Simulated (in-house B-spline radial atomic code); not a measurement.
# Response and correlation of Am67+

Closed shell [Ar] 3d10. Computed with a B-spline radial code for spherical atoms: Dirac-Hartree-Fock, relativistic RPA (time-dependent Dirac-Hartree-Fock) for the response and second-order many-body perturbation theory for correlation, no-pair Dirac-Coulomb Hamiltonian, finite nucleus.

Command:
```bash
python run_mb.py task.json out
```
Settings (nuclear radius in fm, box in bohr, cutoff in hartree):
```
basis_form          2
Z                   95
core_configuration  [Ar] 3d10
rms_radius          5.9048
mass_number         243
speed_of_light      137.036
box_radius          1.539
lmax                7
intervals           54
virtual_cutoff      225625.0
```

Run time, properties included: 2.2 s on 1 thread of AMD EPYC 9R45, on a shared host.

```
multipole (bohr³, bohr⁵, bohr⁷)   uncoupled  coupled RPA
                         dipole  0.00060634   0.00059685
                     quadrupole  1.7195e-05            ?
                       octupole   7.186e-07    7.362e-07
```

**Question.** What is the coupled quadrupole polarisability?

**Answer.** 1.7535e-05 atomic units, +2 % against the uncoupled value.

**Question.** Which subshells carry the dipole polarisability?

**Answer.** 3d5/2 47.9 %, 3d3/2 29.4 %, 3p3/2 16.9 %.

**Question.** What does the dipole shielding factor come to?

**Answer.** The dipole shielding factor is 0.295, against the exact N/Z = 28/95 = 0.295 of the non-relativistic theorem.

Dipole polarisability at imaginary frequency:

| u (Eh) | α(iu) (bohr³) |
| --- | --- |
| 0 | 0.0005969 |
| 11.2 | 0.000594 |
| 28 | 0.0005795 |
| 56.1 | 0.0005334 |
| 84.1 | 0.0004725 |
| 112 | 0.0004091 |
| 168 | 0.0002991 |
| 224 | 0.0002203 |
| 280 | 0.0001663 |
| 393 | 0.0001021 |
| 561 | 5.778e-05 |
| 841 | 2.883e-05 |
| 1120 | 1.726e-05 |
| 1680 | 8.169e-06 |
| 2800 | 3.096e-06 |
| 5610 | 8.02e-07 |

**Question.** What dispersion coefficients follow for two such ions (the dispersion part alone)?

**Answer.** C6 = (3/π)∫α(iu)²du = 4.545e-05 hartree·bohr⁶ and C8 = 6.977e-06 hartree·bohr⁸.

Second-order correlation energy by the highest angular momentum of the excited pair (hartree): s -0.03757, p -0.2444, d -0.496, f -0.5638, g -0.1875, h -0.0815, i -0.03682, k -0.01862.

**Question.** What is the second-order correlation energy at the partial-wave limit?

**Answer.** The listed waves sum to -1.6662 hartree; extrapolating the increments as (l + 1/2)⁻⁴ gives -1.7043 hartree, -1.66 eV per electron.
